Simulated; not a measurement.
Values are calculated unless marked as measured or tabulated.
Q: Species: Np LXV. Configuration: [Ar] 3d10 4s1. Level of theory: Dirac Kohn-Sham, exchange-only PBE, spin-unpolarised, spherical densities, finite nucleus; Fermi nuclear charge, rms radius 5.7436 fm (a radial shooting solver on a logarithmic mesh with Libxc functionals). Some entries of the table are withheld. Estimate them.

orbital,occ.,eigenvalue (hartree),r(max) (bohr),<r^2> (bohr^2)
1s1/2,2,-4514.827,0.007972,0.0002541
2s1/2,2,-966.1929,0.04771,0.003718
2p1/2,2,-939.0272,0.03391,0.002550
2p3/2,4,-789.7218,0.04294,0.003700
3s1/2,2,-346.8634,0.1334,0.02320
3p1/2,2,-334.7755,0.1232,0.02070
3p3/2,4,-298.6192,0.1404,0.02614
3d3/2,4,-280.0216,0.1075,(1)
3d5/2,6,-272.5717,0.1120,(2)
4s1/2,1,-173.5287,0.2787,0.08802
4p1/2,0,-168.2143,(3),0.08502
4p3/2,0,-155.3297,(4),0.1002
5s1/2,0,(5),(6),0.2400

A: 
(1) 3d3/2 <r^2> (bohr^2): 0.01938
(2) 3d5/2 <r^2> (bohr^2): 0.02080
(3) 4p1/2 r(max) (bohr): 0.2722
(4) 4p3/2 r(max) (bohr): 0.2982
(5) 5s1/2 eigenvalue (hartree): -104.1216
(6) 5s1/2 r(max) (bohr): 0.4836

Run time: the run behind this took 0.07 s on one thread (processor not recorded).
